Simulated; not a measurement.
Values are calculated unless marked as measured or tabulated.
Problem. Fr35+, 52 electrons, occupied as [Kr] 4d10 4f6 (the NIST ground configuration). Level of theory: non-relativistic Kohn-Sham, TPSS, spin-polarised, spherical densities, point nucleus; open shells are filled with parallel spins first (spin-orbit coupling, left out, can overturn this in heavy ions); meta-GGA in the generalised Kohn-Sham scheme; relativity is left out, which matters for an element this heavy (a radial shooting solver on a logarithmic mesh with Libxc functionals). Some entries of the table are withheld. Estimate them.

orbital,occ.,eigenvalue (hartree),<r> (bohr)
1s down,1,-3334.211,0.01738
1s up,1,-3334.210,0.01738
2s up,1,-609.2163,0.07293
2s down,1,-609.2050,0.07292
2p up,3,-589.5839,0.06155
2p down,3,-589.5768,0.06155
3s up,1,-184.5184,0.1816
3s down,1,-184.1503,0.1814
3p up,3,-175.1499,0.1725
3p down,3,-174.8151,0.1723
3d up,5,-157.7596,0.1499
3d down,5,-157.5145,0.1497
4s up,1,(1),0.3747
4s down,1,(2),0.3754
4p up,3,(3),0.3726
4p down,3,(4),0.3735
4d up,5,-63.14096,0.3644
4d down,5,-62.71179,0.3656
4f up,6,-52.87836,(5)
4f down,0,-52.36015,(6)

Solution. 
(1) 4s up eigenvalue (hartree): -75.19692
(2) 4s down eigenvalue (hartree): -74.81043
(3) 4p up eigenvalue (hartree): -70.93218
(4) 4p down eigenvalue (hartree): -70.53497
(5) 4f up <r> (bohr): 0.3399
(6) 4f down <r> (bohr): 0.3414

The run behind this took 0.15 s of wall time on one thread (processor not recorded).
